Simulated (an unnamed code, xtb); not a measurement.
**Two isomers of C2H3ClF2Si**

Structure I is `F[SiH](F)/C=C\Cl`, a singlet and structure II is `F[SiH](F)/C=C/Cl`, a singlet. Both are isolated molecules in the gas phase, relaxed with B3LYP/6-31G*; the shapes shown needn't be the lowest conformers.

I (Å):

```xyz
9

C    -0.4556    0.1340    1.0772
C    -1.0941    1.2490    1.4364
Cl   -0.3661    2.8419    1.4219
F     1.4399    0.2308   -1.0554
F     1.7387   -1.5361    0.7980
Si    1.3109   -0.0112    0.5267
H     2.2467    0.8886    1.2231
H    -1.0484   -0.7801    1.1338
H    -2.1253    1.2871    1.7728
```

II (Å):

```yaml
atoms:
  - { symbol: C, position_ang: [-0.7346, 1.8721, 1.5113] }
  - { symbol: C, position_ang: [-1.1833, 2.9973, 0.9491] }
  - { symbol: Cl, position_ang: [-0.1991, 4.4140, 0.6757] }
  - { symbol: F, position_ang: [-3.3171, 0.8787, 1.1482] }
  - { symbol: F, position_ang: [-2.0734, 0.1079, 3.2891] }
  - { symbol: Si, position_ang: [-1.8840, 0.4406, 1.7299] }
  - { symbol: H, position_ang: [-1.4465, -0.7993, 1.0572] }
  - { symbol: H, position_ang: [0.3056, 1.8108, 1.8276] }
  - { symbol: H, position_ang: [-2.2036, 3.1384, 0.6088] }
```

Runs give these differences E(II) − E(I): GFN2-xTB −0.16 kcal/mol; HF/STO-3G −0.62 kcal/mol (at GFN2-xTB geometries); r2SCAN-D4/def2-SVP −0.65 kcal/mol (at GFN2-xTB geometries).

Question: Estimate E(II) − E(I) at the level CCSD(T)/def2-SVP + ΔMP2/def2-TZVPP.

Answer: Too close to call at this level: CCSD(T)/def2-SVP + ΔMP2/def2-TZVPP gives E(II) − E(I) = −1.07 kcal/mol.

How the difference moves with the method:

```csv
level,geometry,E(II) − E(I) (kcal/mol),departure from the last row (kcal/mol),"job, with rough time for the two"
GFN2-xTB,GFN2-xTB,−0.16,+0.91,optimisation
HF/STO-3G,GFN2-xTB,−0.62,+0.46,"single point, 0.28 s"
r2SCAN-D4/def2-SVP,GFN2-xTB,−0.65,+0.42,"single point, 2.1 s"
B3LYP/6-31G*,B3LYP/6-31G*,−1.59,−0.52,"optimisation, 33 s"
HF/def2-SVP,B3LYP/6-31G*,−1.19,−0.12,part of the CCSD(T) run
MP2/def2-SVP,B3LYP/6-31G*,−1.21,−0.14,part of the CCSD(T) run
CCSD(T)/def2-SVP,B3LYP/6-31G*,−1.06,+0.01,single point
CCSD(T)/def2-SVP + ΔMP2/def2-TZVPP,B3LYP/6-31G*,−1.07,,"single point, 20 s"
```

As drawn, both hold the same kinds of bond in the same numbers.

GFN2-xTB finds them nearly level. The largest departure from CCSD(T)/def2-SVP + ΔMP2/def2-TZVPP is that of GFN2-xTB, 0.91 kcal/mol. The last row adds to CCSD(T) the change of the MP2 difference between the two basis sets, here −0.01 kcal/mol.

With harmonic frequencies from B3LYP/6-31G* (ideal gas, rigid rotor, one conformer each, 298.15 K, 1 atm): on the last row, ΔE + ΔZPE = −1.04 kcal/mol. A mode under 50 cm⁻¹ makes harmonic enthalpies and free energies unreliable, so none is given.

The correlated steps freeze 14 core orbitals. Programs: unnamed code, xtb 6.7.1; the last row on 2 threads of Intel(R) Xeon(R) 6975P-C (Granite Rapids) on a shared host.
